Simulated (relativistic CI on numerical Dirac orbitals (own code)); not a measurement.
**Line list: Electric-dipole lines, Og¹⁴⁺**

Calculated at this level of theory: Dirac-Coulomb-Breit CI, separate exchange-only KLI orbitals for each configuration, model QED (radiative potential, 1s self-energy scaled to tabulated hydrogen-like ionisation energies up to Z = 110 and extrapolated), unscaled Slater integrals (own radial code, finite nucleus).

Configuration list (outside the closed core [Xe] 4f14 5d10 5f14): 6s2.6p6.6d4, 6s2.6p6.6d3.7s, 6s2.6p6.6d3.6f, 6s2.6p5.6d5, 6s2.6p6.6d3.7p, 6s2.6p6.6d2.7s.7p, 6s2.6p6.6d3.5g, 6s2.6p6.6d2.6f.7s, 6s2.6p6.6d2.5g.7p, 6s2.6p6.6d3.8s, 6s2.6p6.6d2.7s2, 6s2.6p6.6d.6f.7s2, 6s2.6p6.6d.7s2.7p, 6s2.6p6.6d.5g.7s2, 6s2.6p6.6d.7s2.8s, 6p6.6d6, 6p5.6d7. Double excitations out of closed p, d and f shells are left out; levels of such configurations are missing from the list, as are those of other unlisted configurations, and high levels can miss mixing partners.

| λ vac (Å) | Lower | Upper | A (s⁻¹) | E lower (eV) | E upper (eV) |
| --- | --- | --- | --- | --- | --- |
| 172.18 | 6s2.6p6.6d4 3F_4 [3] | 6s2.6p6.6d3.7p 3G°_3 [129] | 5.20e+10 | 9.3938 | 81.4006 |
| 172.65 | 6s2.6p6.6d4 3F_3 [5] | 6s2.6p6.6d3.7p 3D°_2 [131] | 4.59e+10 | 10.1304 | 81.9417 |
| 175.54 | 6s2.6p6.6d4 3F_4 [3] | 6s2.6p6.6d3.6f 3H°_5 [117] | 2.10e+10 | 9.3938 | 80.0246 |
| 214.21 | 6s2.6p6.6d4 3F_4 [3] | 6s2.6p6.6d3.7p 3D°_3 [86] | 1.23e+10 | 9.3938 | 67.2730 |
| 216.97 | 6s2.6p6.6d4 3F_3 [5] | 6s2.6p6.6d3.7p 3D°_3 [86] | 1.65e+10 | 10.1304 | 67.2730 |
| 219.98 | 6s2.6p6.6d4 3H_5 [10] | 6s2.6p6.6d3.7p 3G°_5 [101] | 1.47e+10 | 17.5649 | 73.9265 |
| 221.28 | 6s2.6p6.6d4 5D_1 [2] | 6s2.6p6.6d3.7p 3D°_2 [77] | 1.75e+10 | 7.1920 | 63.2224 |
| 222.42 | 6s2.6p6.6d4 1I_6 [12] | 6s2.6p6.6d3.7p 3G°_5 [101] | 2.19e+10 | 18.1840 | 73.9265 |
| 223.11 | 6s2.6p6.6d4 3H_4 [8] | 6s2.6p6.6d3.7p 5D°_4 [92] | 1.61e+10 | 16.5326 | 72.1031 |
| 224.61 | 6s2.6p6.6d4 3F_4 [3] | 6s2.6p6.6d3.7p 3F°_4 [82] | 3.60e+10 | 9.3938 | 64.5928 |
| 225.17 | 6s2.6p6.6d4 3P_0 [1] | 6s2.6p6.6d3.7p 3D°_1 [62] | 3.26e+10 | 0.0000 | 55.0626 |
| 225.66 | 6s2.6p6.6d4 5D_2 [4] | 6s2.6p6.6d3.7p 5P°_1 [81] | 3.05e+10 | 9.4873 | 64.4306 |
| 225.69 | 6s2.6p6.6d4 1I_6 [12] | 6s2.6p6.6d3.7p 3I°_6 [97] | 1.97e+10 | 18.1840 | 73.1208 |
| 226.14 | 6s2.6p6.6d4 5D_2 [7] | 6s2.6p6.6d3.7p 5F°_3 [88] | 1.89e+10 | 16.0787 | 70.9059 |
| 226.52 | 6s2.6p6.6d4 3F_4 [3] | 6s2.6p6.6d3.7p 3F°_3 [79] | 1.60e+10 | 9.3938 | 64.1278 |
| 226.91 | 6s2.6p6.6d4 5D_2 [4] | 6s2.6p6.6d3.7p 3F°_3 [79] | 1.82e+10 | 9.4873 | 64.1278 |
| 228.27 | 6s2.6p6.6d4 3H_6 [24] | 6s2.6p6.6d3.7p 3G°_5 [126] | 2.58e+10 | 26.8550 | 81.1702 |
| 231.49 | 6s2.6p6.6d4 3F_4 [3] | 6s2.6p6.6d3.7p 3I°_5 [76] | 7.30e+09 | 9.3938 | 62.9524 |
| 265.40 | 6s2.6p6.6d3.7s 5F_3 [37] | 6s2.6p6.6d3.7p 5G°_4 [200] | 3.03e+10 | 41.9617 | 88.6785 |
| 270.45 | 6s2.6p6.6d3.7s 5F_2 [33] | 6s2.6p6.6d3.7p 3G°_3 [129] | 3.95e+10 | 35.5574 | 81.4006 |

Terms are leading LS components. Brackets give the number of a level in order of energy, since labels repeat. The list gives strong lines, with weight on those to low levels, without lines whose two gauges differ by over a factor of 2.5, among the lowest 200 of 1847 levels, so that lines to higher ones, which can be the strongest, are missing. Levels whose partners in the same complex of configurations lie outside the list can be far off, and so can their lines. Rates are taken at the computed energies, electric ones in the length gauge.

At this charge energies of transitions that change n are usually good to better than 1 %, and those within a shell (Δn = 0) to a few per cent. Terms inside the open d or f shell come out 10 to 20 % too wide with unscaled integrals. Levels and lines within the n = 5 or 6 shells can be off by up to 10 % or somewhat more, and those that change n by about 2 %, since core polarisation is missing.

LS names give the leading component of a level, which can be under half, so a name can repeat, a term be missing and a line seem to break the LS rules.

The run behind this took 2.1 s on one thread of Intel Xeon 6975P-C (Granite Rapids). The host was shared with other jobs, which can slow a run.
